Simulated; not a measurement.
Calculated with an electronic-structure code (gas phase, PBE0-D4/def2-TZVP geometries, no zero-point term in ΔE). CBS: MP2 limit from def2 TZ/QZ plus the TZ coupled-cluster correction, frozen cores. DFT in def2-TZVPP. B3LYP here is the variant with VWN-RPA as its local correlation; programs differ in this. Elements past krypton have def2 core potentials. For Br, Sb outer-core shells are correlated without core-valence functions, which leaves a few kJ/mol of doubt a bond. Scalar relativity is left out up to krypton. Each species was taken in one conformer, which may not be the lowest.

Reaction (redistribution): `[OH][SbH][NH][SiH3]` + `OC([SiH3])Br` → `[OH][SbH][Br]` + `OC([SiH3])N[SiH3]`

| level | ΔE (eV) |
| --- | --- |
| ωB97M-V | -0.72 |
| B2PLYP | -0.69 |
| B3LYP | -0.76 |
| MP2/def2-TZVPP | -0.58 |
| SCS-MP2/def2-TZVPP | -0.59 |
| CCSD/def2-TZVPP | -0.64 |
| CCSD(T)/def2-TZVPP | -0.60 |
| HF/CBS(def2) | -0.84 |

Task: What does CCSD(T)/CBS give? (Best estimate.)

Result: The calculation gave: -0.66 eV. The listed levels differ from it by -0.06, -0.03, -0.10, 0.08, 0.07, 0.02, 0.06, -0.18 eV.

Largest T1 diagnostic among the species: 0.014.

In def2-TZVPP, CCSD(T) changes the Hartree–Fock value by +0.23 eV (the triples alone add +0.04 eV) and MP2 changes it by +0.25 eV. From PBE to PBE0 (25 % exact exchange), in def2-TZVPP and without D4, ΔE moves by −0.04 eV.

CCSD(T)/CBS has its own doubt, a few kJ/mol and more with outer-core shells, so smaller differences from it don't rank the levels.

Wall-clock times of runs on species here (5 to 14 atoms): PBE0-D4/def2-TZVPP single point (4 runs), 2.9 to 4.9 s each; wB97M-V/def2-TZVPP single point (4 runs), 11 to 19 s each; PBE0-D4/def2-TZVP relaxation (4 runs), 23 s to 2.4 min each; CCSD(T)/def2-TZVPP single point (4 runs), 75 s to 16 min each. They ran on 2 to 4 threads of various Arm Neoverse processors. The hosts were shared, so the times are rough. The program was a development build.
